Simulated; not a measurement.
Results of a calculation; reference values are marked as such.
Species: Ce35+. Configuration: [Ne] 3s2 3p4 3d5 4f2 (not the ground configuration). Level of theory: scalar-relativistic Kohn-Sham, exchange-only LDA, spin-polarised, spherical densities, finite nucleus; open shells are filled with parallel spins first (spin-orbit coupling, left out, can overturn this in heavy ions); Fermi nuclear charge, rms radius 4.8771 fm (a radial shooting solver on a logarithmic mesh with Libxc functionals).

Normalised radial functions P(r) = r R(r), r in bohr:

```
   r/bohr * 3p down, o 3d up, + 4f down (the largest magnitude, 2.17, reaches the edge; | marks zero, & curves that meet)
 0.000863                             &
 0.001227                             &
 0.001759                             &
 0.002501                             &
 0.003585                             &
 0.005097                             &*
 0.007247                             & *
  0.01039                             &  *
  0.01477                             &    *
    0.021                             +o      *
   0.0301                             + o         *
   0.0428                             +   o          *
  0.06135                             +       o       *
  0.08724                             |+       *    o
    0.124                        *    |  +                  o
   0.1778       *                     |       +                  o
   0.2528  *                          |             +         o
   0.3595           *                 |             o     +
   0.5152                       *     |   o             +
   0.7326                            *|o       +
     1.05                             & +
    1.493                             &
```

3p down: eigenvalue -2633.4 eV, 1 radial node at r = 0.112 bohr, <r> = 0.258 bohr, 90 % of the charge inside 0.383 bohr. 3d up: eigenvalue -2412.7 eV, 0 radial nodes, <r> = 0.229 bohr, 90 % of the charge inside 0.352 bohr. 4f down (empty): eigenvalue -1119.3 eV, 0 radial nodes, <r> = 0.463 bohr, 90 % of the charge inside 0.678 bohr.

The run behind this needed 0.16 s (wall time) on one thread (processor not recorded).
